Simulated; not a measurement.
The curium ion Cm4+, configuration [Rn] 5f6.

All-electron calculation, scalar-relativistic Kohn-Sham, PBE, spin-polarised, spherical densities, finite nucleus; open shells are filled with parallel spins first (spin-orbit coupling, left out, can overturn this in heavy ions); Fermi nuclear charge, rms radius 5.8153 fm. Program: a radial shooting solver on a logarithmic mesh with Libxc functionals.

Energy parts (eV):
part                       energy
total                  -848903.15
kinetic                1015809.53
electron-nucleus      -2160841.80
Hartree                 309968.14
exchange-correlation    -13839.02

Orbitals (lengths in bohr, moments of r in powers of bohr; <r^-3> diverges for s and p1/2; r(max) is where P^2 peaks; r(90%) holds 90 % of the orbital's charge):
orbital,occ.,eigenvalue (eV),<r^-3>,r(90%),<r^4>,r(max)
1s down,1,-128743.1,-,0.0238,1.558e-07,0.007511
1s up,1,-128743.1,-,0.0238,1.558e-07,0.007511
2s up,1,-24510.68,-,0.0841,0.00002087,0.04519
2s down,1,-24510.66,-,0.0841,0.00002087,0.04519
2p up,3,-20066.87,57040,0.0830,0.00001985,0.03909
2p down,3,-20066.85,57040,0.0830,0.00001985,0.03909
3s up,1,-6307.644,-,0.204,0.0007340,0.1283
3s down,1,-6306.873,-,0.204,0.0007339,0.1282
3p up,3,-5086.025,14070,0.215,0.0009044,0.1321
3p down,3,-5085.213,14070,0.215,0.0009043,0.1321
3d up,5,-4091.702,1502,0.203,0.0007025,0.1082
3d down,5,-4091.067,1502,0.203,0.0007023,0.1082
4s up,1,-1680.272,-,0.427,0.01450,0.2849
4s down,1,-1679.782,-,0.427,0.01450,0.2849
4p up,3,-1281.654,3785,0.467,0.02056,0.3065
4p down,3,-1281.250,3784,0.467,0.02055,0.3065
4d up,5,-903.5313,371.5,0.495,0.02550,0.3091
4d down,5,-903.0815,371.4,0.495,0.02546,0.3092
4f up,7,-511.7483,84.56,0.505,0.02740,0.2662
4f down,7,-511.0166,84.55,0.504,0.02730,0.2663
5s up,1,-415.4277,-,0.865,0.2475,0.5857
5s down,1,-412.9892,-,0.863,0.2449,0.5848
5p up,3,-289.7235,938.2,0.983,0.4111,0.6528
5p down,3,-286.5480,947.6,0.980,0.4066,0.6513
5d up,5,-163.2935,76.76,1.16,0.7990,0.7315
5d down,5,-159.4874,77.66,1.16,0.7943,0.7290
6s up,1,-96.1521,-,1.86,5.268,1.222
6s down,1,-92.6664,-,1.88,5.503,1.227
6p up,3,-64.3026,168.9,2.27,11.55,1.450
6p down,3,-61.7469,160.0,2.31,12.36,1.464
5f up,6,-47.6851,9.384,1.77,4.352,0.9075
5f down,0,-43.8701,9.208,1.83,4.935,0.9056

The highest occupied level is 5f up at -47.685 eV. The density falls to 0.001 e/bohr^3 at r = 3.28 bohr.

The run behind this took 0.34 s of wall time on one thread (processor not recorded).
